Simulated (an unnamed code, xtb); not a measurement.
One start, two levels: Si(Me)3(NMe2), reference geometry (rough xTB geometry).

```xyz
22

C      1.1806     1.7500    -0.6912
N      0.0085     0.9087    -0.6458
C     -0.6814     0.8972    -1.9126
Si    -0.1100    -0.4205     0.4598
C      0.9143    -1.9684    -0.0212
C      0.4978     0.1852     2.1602
C     -1.9447    -0.9254     0.5596
H      1.6330     1.8090     0.2934
H      1.9258     1.3720    -1.4008
H      0.8946     2.7565    -1.0045
H     -0.0654     0.4657    -2.7103
H     -1.5970     0.3206    -1.8312
H     -0.9371     1.9196    -2.1991
H      1.9745    -1.7378    -0.0849
H      0.7984    -2.7666     0.7049
H      0.6103    -2.3633    -0.9869
H      0.0590     1.1390     2.4309
H      1.5773     0.2952     2.1874
H      0.2305    -0.5310     2.9302
H     -2.1097    -1.5766     1.4108
H     -2.2651    -1.4664    -0.3251
H     -2.5942    -0.0630     0.6765
```
Charge 0, spin multiplicity 1.

With GFN2-xTB as run in xtb the first stationary point (minimum) lies 0.04 kcal/mol below the start; the intended bonds are there, in a shape that is tetrahedral; point group Cs.

Q: What does PBE0/def2-SVP, restricted as run in the unnamed code give from the same start?

A: The same connectivity: the first stationary point (minimum) lies 2.48 kcal/mol below the start; the intended bonds are there, in a shape that is tetrahedral; point group Cs.
Bond lengths (Å): C1–N2 1.439, C1–H8 1.100, C1–H9 1.111, C1–H10 1.107, N2–C3 1.439, N2–Si4 1.754, C3–H11 1.111, C3–H12 1.100, C3–H13 1.107, Si4–C5 1.889, Si4–C6 1.882, Si4–C7 1.882, C5–H14 1.102, C5–H15 1.102 (the first ones only); angles (°): N2–C1–H8 111.2, N2–C1–H9 113.2, N2–C1–H10 111.0, H8–C1–H9 107.4, H8–C1–H10 107.0, H9–C1–H10 106.7, C1–N2–C3 112.9, C1–N2–Si4 121.7, C3–N2–Si4 121.7, N2–C3–H11 113.2, N2–C3–H12 111.2, N2–C3–H13 111.0, H11–C3–H12 107.4, H11–C3–H13 106.7 (the first ones only).  Bonds are judged by distance (1.2 times the sum of covalent radii, 1.32 for bridging hydrogen, 1.5 where pieces are held stiffly; atoms across a flat four-ring of two O, N, S or halogen bridges, and doubly bridged s-block atoms, are not joined).
